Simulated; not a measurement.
Reaction (ligand exchange at a B–C bond): `BCBF` + `B[SiH2]O` → `BO[SiH2]B` + `CBF`

Computed with an electronic-structure code on PBE0-D4/def2-TZVP structures; ΔE is electronic, products minus reactants. CCSD(T)/CBS adds triple-zeta CCSD(T) − MP2 to the extrapolated MP2 energy (def2 sets, frozen cores). This one scheme is used for every species. Functionals use def2-TZVPP. B3LYP here is the variant with VWN-RPA as its local correlation; programs differ in this. One conformer a species, not always the lowest.

`BCBF`:

Cartesian coordinates in Å:
```
B 0.954 0.297 -0.856
C -0.287 0.555 0.035
B -0.677 -0.762 0.771
F -1.800 -1.388 0.453
H 2.000 0.000 -0.354
H 0.886 0.362 -2.049
H 0.064 1.199 0.858
H -1.137 0.999 -0.485
H -0.002 -1.263 1.626
```

`B[SiH2]O`:

Cartesian coordinates in Å:
```
B -1.252 0.397 -0.423
Si 0.643 0.209 0.202
O 1.057 -1.254 0.857
H -2.005 -0.524 -0.565
H -1.661 1.482 -0.721
H 0.972 1.208 1.252
H 1.484 0.522 -0.999
H 0.763 -2.040 0.396
```

`BO[SiH2]B`:

```xyz
10

B     1.108    1.812   -0.436
O     0.978    0.484   -0.276
Si   -0.319   -0.545   -0.463
B    -0.776   -1.540    1.211
H     0.162    2.475   -0.778
H     2.181    2.305   -0.226
H    -1.503    0.240   -0.924
H     0.048   -1.512   -1.535
H    -1.668   -2.337    1.175
H    -0.212   -1.381    2.252
```

`CBF`:

Cartesian coordinates in Å:
```
C -0.005 0.613 -0.312
B 0.009 -0.775 0.385
F -0.136 -0.871 1.700
H -0.137 1.452 0.373
H -0.802 0.639 -1.064
H 0.924 0.754 -0.875
H 0.147 -1.812 -0.207
```

Question: Is it downhill or uphill in electronic energy at CCSD(T)/CBS, and by how much? (An estimate is asked.)

Answer: Computed: Downhill: ΔE = -127.1 kJ/mol.

Question: What do these levels give: B3LYP-D4, r2SCANh-D4, r2SCAN0-D4, r2SCANh, CCSD(T)/def2-TZVPP, MP2/def2-QZVPP? (An estimate is asked.)

Answer: The calculation gave: B3LYP-D4 -132.9, r2SCANh-D4 -125.6, r2SCAN0-D4 -126.1, r2SCANh -125.5, CCSD(T)/def2-TZVPP -128.6, MP2/def2-QZVPP -127.2 kJ/mol.

Largest T1 diagnostic among the species: 0.013.

In def2-TZVPP, CCSD(T) changes the Hartree–Fock value by +11.3 kJ/mol (the triples alone add +0.9 kJ/mol) and MP2 changes it by +12.1 kJ/mol. From BLYP to BHLYP (50 % exact exchange), in def2-TZVPP and without D4, ΔE moves by −3.2 kJ/mol. Leaving LDA and LC-ωPBE aside and taking each functional with its dispersion term where it has one, the values, not all of them listed here, spread over 16.2 kJ/mol, from BHLYP-D4 to revPBE-D4.

Wall-clock times of runs on species here (7 to 10 atoms): revPBE-D4/def2-TZVPP single point (4 runs), 1.1 to 2.4 s each; BHLYP-D4/def2-TZVPP single point (4 runs), 1.3 to 3.2 s each; B3LYP-D4/def2-TZVPP single point (4 runs), 2.1 to 5 s each; r2SCANh-D4/def2-TZVPP single point (4 runs), 2.1 to 5.5 s each; PBE0-D4/def2-TZVP relaxation (4 runs), 18 to 32 s each; PBE0-D4/def2-TZVP vibrational analysis (4 runs), 48 s to 2.2 min each. They ran on 2 threads of AMD EPYC 7R13 or Arm Neoverse V2. The hosts were shared, so the times are rough. The program was a development build.
